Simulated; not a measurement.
C2H9BSSi can be A, `CBS[SiH2]C`, or B, `CBC[SiH2]S`.

Calculated with an electronic-structure code (gas phase, PBE0-D4/def2-TZVP geometries, no zero-point term in ΔE). CCSD(T)/CBS adds triple-zeta CCSD(T) − MP2 to the extrapolated MP2 energy (def2 sets, frozen cores). Functionals use def2-TZVPP. B3LYP here is the variant with VWN-RPA as its local correlation; programs differ in this. One conformer a species, not always the lowest.

Problem. Which isomer does CCSD(T)/CBS put lower? Give the gap. (Best estimate.)

Solution. The calculation gave: A, by 17.7 kcal/mol.

Problem. Give E(B) − E(A) in kcal/mol with B2PLYP, HF/def2-TZVPP, B3LYP-D4, PBE0-D4, B3LYP, MP2/def2-TZVPP, CCSD/def2-TZVPP. (An estimate is asked.)

Solution. The program gave: B2PLYP 18.4, HF/def2-TZVPP 17.5, B3LYP-D4 17.6, PBE0-D4 17.8, B3LYP 18.3, MP2/def2-TZVPP 18.3, CCSD/def2-TZVPP 17.2. None reverses the order clearly.

Problem. Does the order hold for the free energy at 298.15 K (harmonic terms from PBE0-D4)? (An estimate is asked.)

Solution. The calculation gave: Yes: G(B) − G(A) = +15.9 kcal/mol, for one conformer each. Modes under 60 cm⁻¹, often nearly free rotors, make the harmonic entropy too high.

Largest T1 diagnostic: 0.012.

From BLYP to BHLYP (50 % exact exchange), in def2-TZVPP and without D4, E(B) − E(A) moves by −0.9 kcal/mol. Leaving LDA and LC-ωPBE aside and taking each functional with its dispersion term where it has one, the values, not all of them listed here, spread over 1.5 kcal/mol, from ωB97M-V to B2PLYP. LDA lies −0.9 kcal/mol from PBE without D4.

Wall times of runs on species here (14 atoms): LC-wPBE/def2-TZVPP single point (2 runs), 4.1 s each; B3LYP-D4/def2-TZVPP single point (2 runs), 6.5 to 8.5 s each; PBE0-D4/def2-TZVP relaxation (2 runs), 25 to 69 s each; CCSD(T)/def2-TZVPP single point (2 runs), 12 to 17 min each. They ran on 4 threads of Arm Neoverse V2 (where recorded). Some hosts were shared, so the times are rough. The program was a development build.
